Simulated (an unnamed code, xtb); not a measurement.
CH6S2SeSi: 7 structures ranked

7 gas-phase structures of CH6S2SeSi, from a drawn sample of its isomers (lower ones may exist). Each was relaxed with GFN2-xTB; where two conformers were screened, the lower at r2SCAN-D4/def2-SVP//GFN2-xTB is listed:

A. `C[Se]SS[SiH3]`, a singlet
B. `CS[Se][SiH2]S`, a singlet
C. `C[Si@H](S)[Se]S`, a singlet
D. `C[Se]S[SiH2]S`, a singlet
E. `C[Se][SiH](S)S`, a singlet
F. `CS[SiH2][Se]S`, a singlet
G. `C[SiH2]S[Se]S`, a singlet

Make a reasoned guess at their ranking by r2SCAN-D4/def2-SVP//GFN2-xTB single-point energy.

Calculated order at r2SCAN-D4/def2-SVP//GFN2-xTB: E (0.0), C (32.8), D (76.8), B (86.4), F (95.2), G (103.1), A (170.1) kJ/mol.

Energies above the lowest of each column, in kJ/mol; the last columns are at r2SCAN-D4/def2-SVP geometries and were run for some of them only (a dash: not run or not comparable):

```json
{"structure": "E", "GFN2-xTB": "22.5", "HF/STO-3G": "0.0", "r2SCAN-D4/def2-SVP//GFN2-xTB": "0.0", "r2SCAN-D4/def2-SVP": "0.0", "CCSD(T)/def2-SVP + ΔMP2/def2-TZVPP": "0.0"}
{"structure": "C", "GFN2-xTB": "19.9", "HF/STO-3G": "2.2", "r2SCAN-D4/def2-SVP//GFN2-xTB": "32.8", "r2SCAN-D4/def2-SVP": "28.2", "CCSD(T)/def2-SVP + ΔMP2/def2-TZVPP": "30.6"}
{"structure": "D", "GFN2-xTB": "9.4", "HF/STO-3G": "53.1", "r2SCAN-D4/def2-SVP//GFN2-xTB": "76.8", "r2SCAN-D4/def2-SVP": "72.9", "CCSD(T)/def2-SVP + ΔMP2/def2-TZVPP": "–"}
{"structure": "B", "GFN2-xTB": "5.0", "HF/STO-3G": "36.5", "r2SCAN-D4/def2-SVP//GFN2-xTB": "86.4", "r2SCAN-D4/def2-SVP": "–", "CCSD(T)/def2-SVP + ΔMP2/def2-TZVPP": "–"}
{"structure": "F", "GFN2-xTB": "17.7", "HF/STO-3G": "34.9", "r2SCAN-D4/def2-SVP//GFN2-xTB": "95.2", "r2SCAN-D4/def2-SVP": "–", "CCSD(T)/def2-SVP + ΔMP2/def2-TZVPP": "–"}
{"structure": "G", "GFN2-xTB": "0.0", "HF/STO-3G": "53.1", "r2SCAN-D4/def2-SVP//GFN2-xTB": "103.1", "r2SCAN-D4/def2-SVP": "–", "CCSD(T)/def2-SVP + ΔMP2/def2-TZVPP": "–"}
{"structure": "A", "GFN2-xTB": "18.8", "HF/STO-3G": "108.5", "r2SCAN-D4/def2-SVP//GFN2-xTB": "170.1", "r2SCAN-D4/def2-SVP": "–", "CCSD(T)/def2-SVP + ΔMP2/def2-TZVPP": "–"}
```

CCSD(T)/def2-SVP + ΔMP2/def2-TZVPP puts E lowest of those it was run on; GFN2-xTB picks G. Flexible structures stand in one conformer each, not always the lowest. Frequencies (GFN2-xTB) were run for C, E alone. ΔMP2 is the change of the MP2 energy from the smaller to the larger basis.

Over these structures GFN2-xTB departs from r2SCAN-D4/def2-SVP//GFN2-xTB by 41.2 kJ/mol on average once a common shift is removed. The r2SCAN-D4/def2-SVP//GFN2-xTB energy: about 2.9 s on a shared host (unnamed code, xtb 6.7.1).

Hardware for the timed runs behind this: 2 threads of Arm Neoverse V2. The machines were shared, and the unnamed code was a development build.
